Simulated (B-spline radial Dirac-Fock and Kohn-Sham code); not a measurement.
## Electron momentum distribution of Lr³⁺: Compton profiles

System: the Lr³⁺ ion in the configuration [Rn] 5f12 7s2 (an excited configuration).

The run's input, task.json:

```json
{"items": [{
  "Z": 103,
  "q": 3,
  "cfg": [[1, 0, 2], [2, 0, 2], [2, 1, 6], [3, 0, 2], [3, 1, 6], [3, 2, 10], [4, 0, 2], [4, 1, 6], [4, 2, 10], [4, 3, 14], [5, 0, 2], [5, 1, 6], [5, 2, 10], [5, 3, 12], [6, 0, 2], [6, 1, 6], [7, 0, 2]],
  "A": 266,
  "rrms": 5.9465,
  "do": ["scatter"],
  "s": [0.0, 0.05, 0.1, 0.15, 0.2, 0.25, 0.3, 0.35, 0.4, 0.45, 0.5, 0.6, 0.7, 0.8, 0.9, 1.0, 1.1, 1.2, 1.4, 1.6, 1.8, 2.0, 2.5, 3.0, 3.5, 4.0, 5.0, 6.0],
  "pz": [0, 0.1, 0.2, 0.3, 0.4, 0.5, 0.6, 0.8, 1.0, 1.2, 1.4, 1.6, 1.8, 2.0, 2.5, 3.0, 4.0, 5.0, 7.0, 10.0, 15.0, 20.0, 30.0, 40.0, 60.0, 100.0],
  "hv_scatter": [5000, 8047.8, 10000, 17479.3, 20000, 50000, 500000, 1000000]
}]}
```

Command: `python xray_run.py task.json out`

Method: the impulse approximation on Dirac-Fock densities. Computed with a B-spline atomic structure program. pz is in atomic units of momentum; subshell profiles are per electron, for a selection of subshells; open shells are spread over both j values by their weights.

```tsv
pz	J total	J 4s1/2	J 6p3/2	J 7s1/2
0	10.92	0.0949	0.344	1.03
0.1	10.81	0.0949	0.344	0.982
0.2	10.50	0.0947	0.344	0.844
0.3	10.08	0.0945	0.343	0.657
0.4	9.623	0.0942	0.339	0.466
0.5	9.201	0.0937	0.332	0.305
0.6	8.845	0.0932	0.322	0.191
0.8	8.311	0.0919	0.287	0.0917
1	7.872	0.0903	0.239	0.0792
1.2	7.423	0.0883	0.184	0.0761
1.4	6.967	0.0861	0.132	0.0614
1.6	6.548	0.0836	0.0897	0.0418
1.8	6.187	0.0808	0.0585	0.0253
2	5.886	0.0778	0.0381	0.0148
2.5	5.276	0.0697	0.0193	0.00693
3	4.705	0.0610	0.0179	0.00665
4	3.561	0.0439	0.0130	0.00349
5	2.702	0.0295	0.00543	0.00116
7	1.870	0.0138	0.00192	0.000751
10	1.249	0.0104	0.00109	0.000206
15	0.6453	0.00639	0.000216	9.38e-05
20	0.3740	0.00183	0.000165	3.14e-05
30	0.1545	0.000998	2.19e-05	9.50e-06
40	0.07624	0.000502	1.51e-05	5.32e-06
60	0.02568	4.99e-05	7.18e-06	< 1e-6
100	0.006499	2.76e-05	< 1e-6	< 1e-6
```

J(0) = 10.92. The 7s1/2 subshell gives the largest part, 19 %.

Mean momentum ⟨p⟩ by subshell (a.u.): 1s1/2 142, 2s1/2 50.0, 2p1/2 64.2, 2p3/2 47.3, 3s1/2 24.1, 3p1/2 28.6, 3p3/2 23.6, 3d3/2 28.3, 3d5/2 27.0, 4s1/2 13.0, 4p1/2 14.7, 4p3/2 12.6, 4d3/2 14.3, 4d5/2 13.7, 4f5/2 15.2, 4f7/2 15.0, 5s1/2 6.80, 5p1/2 7.35, 5p3/2 6.36, 5d3/2 6.59, 5d5/2 6.32, 5f5/2 5.60, 5f7/2 5.46, 6s1/2 3.00, 6p1/2 3.08, 6p3/2 2.50, 7s1/2 1.13.
